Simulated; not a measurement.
Consider the formal exchange of groups at the Al–Cl bond: `[Cl][Al]1[CH]=[CH]1` + CH₄ → `[CH3][Al]1[CH]=[CH]1` + HCl.

Computed with an electronic-structure code on PBE0-D4/def2-TZVP structures; ΔE is electronic, products minus reactants. CCSD(T)/CBS adds triple-zeta CCSD(T) − MP2 to the extrapolated MP2 energy (def2 sets, frozen cores). This one scheme is used for every species. DFT in def2-TZVPP. B3LYP here is the variant with VWN-RPA as its local correlation; programs differ in this.

(1) Is it downhill or uphill in electronic energy at CCSD(T)/CBS, and by how much? (Estimate.)

(2) What do these levels give: PBE-D4, r2SCAN-D4, B97M-V, BHLYP-D4, ωB97X-V, r2SCAN, B3LYP, r2SCAN0, BHLYP, CAM-B3LYP, CCSD/def2-SVP, MP2/def2-QZVPP? (An estimate is asked.)

Largest T1 diagnostic among the species: 0.012.

## Answers

(1) Computed: Uphill: ΔE = +153.4 kJ/mol.

(2) Computed: PBE-D4 145.2, r2SCAN-D4 155.5, B97M-V 157.8, BHLYP-D4 158.7, ωB97X-V 152.0, r2SCAN 155.7, B3LYP 153.3, r2SCAN0 156.5, BHLYP 158.6, CAM-B3LYP 152.3, CCSD/def2-SVP 159.1, MP2/def2-QZVPP 156.1 kJ/mol.

From BLYP to BHLYP (50 % exact exchange), in def2-TZVPP and without D4, ΔE moves by +7.8 kJ/mol. In def2-TZVPP, CCSD(T) changes the Hartree–Fock value by −15.6 kJ/mol (the triples alone add −1.1 kJ/mol) and MP2 changes it by −12.1 kJ/mol. At CCSD(T), def2-SVP lies +5.0 kJ/mol from the extrapolated value and def2-TZVPP −1.3 kJ/mol.

Wall-clock times of runs on species here (2 to 9 atoms): CCSD(T)/def2-SVP single point (4 runs), 0.1 to 2.2 s each; r2SCAN-D4/def2-TZVPP single point (4 runs), 0.6 to 4.8 s each; B97M-V/def2-TZVPP single point (4 runs), 0.7 to 11 s each; PBE0-D4/def2-TZVP vibrational analysis (4 runs), 1.5 s to 2 min each. They ran on 2 threads of Arm Neoverse V1 (where recorded). Some hosts were shared, so the times are rough. The program was a development build.
